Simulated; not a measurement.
Q: Calculated with a radial shooting solver on a logarithmic mesh with Libxc functionals: scalar-relativistic Kohn-Sham, PBEsol, spin-polarised, spherical densities, finite nucleus; open shells are filled with parallel spins first (spin-orbit coupling, left out, can overturn this in heavy ions); Fermi nuclear charge, rms radius of each element as measured or else 0.836 A^(1/3) + 0.57 fm. Each species is in its NIST ground configuration. Rank Xe4+, Ar4+, Ne4+, Kr4+, Rn4+ by radius at which the density is 0.001 e/bohr^3 (bohr), largest first.

A: Rn4+ 3.54, Xe4+ 3.41, Kr4+ 3.04, Ar4+ 2.77, Ne4+ 2.00.

Cost: 10 timed runs behind this took 0.08 to 0.42 s of wall time each (median 0.19 s), on one thread (processor not recorded).
